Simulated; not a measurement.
The numbers below are computed, except where a source is named.
All-electron atom: Md79+ in [Ar] 3d4. Code: a radial shooting solver on a logarithmic mesh with Libxc functionals. Model: scalar-relativistic Kohn-Sham, BLYP, spin-polarised, spherical densities, finite nucleus; open shells are filled with parallel spins first (spin-orbit coupling, left out, can overturn this in heavy ions); Fermi nuclear charge, rms radius 5.89 fm (estimated from 0.836 A^(1/3) + 0.57 fm).

Unscreened Slater integrals over Kohn-Sham orbitals (eV). They are taken over the spin-up orbitals.

integral    value
F0(3d,3d)  213.80
F2(3d,3d)  110.57
F4(3d,3d)  71.552
F0(3d,3p)  199.66
F2(3d,3p)  95.724
G1(3d,3p)  102.28
G3(3d,3p)  68.537
F0(3d,3s)  203.74
G2(3d,3s)  86.247
F0(3d,2p)  270.47
F2(3d,2p)  81.665
G1(3d,2p)  77.255
G3(3d,2p)  44.415
F0(3p,3p)  191.88
F2(3p,3p)  95.139
F0(3p,3s)  194.80
G1(3p,3s)  126.68
F0(3p,2p)  255.07
F2(3p,2p)  65.429
G0(3p,2p)  26.799
G2(3p,2p)  29.516
F0(3s,3s)  198.35
F0(3s,2p)  258.38
G1(3s,2p)  27.805
F0(2p,2p)  526.09
F2(2p,2p)  245.94

Derived for the open shells (J is the average intra-shell exchange parameter used in DFT+U). 3d: Racah B = F2/49 - 5 F4/441 = 1.445 eV, C = 35 F4/441 = 5.679 eV, C/B = 3.93, F4/F2 = 0.647, J = (F2 + F4)/14 = 13.01 eV.

Cost: the run behind this took 0.13 s (wall time) on one thread (processor not recorded).
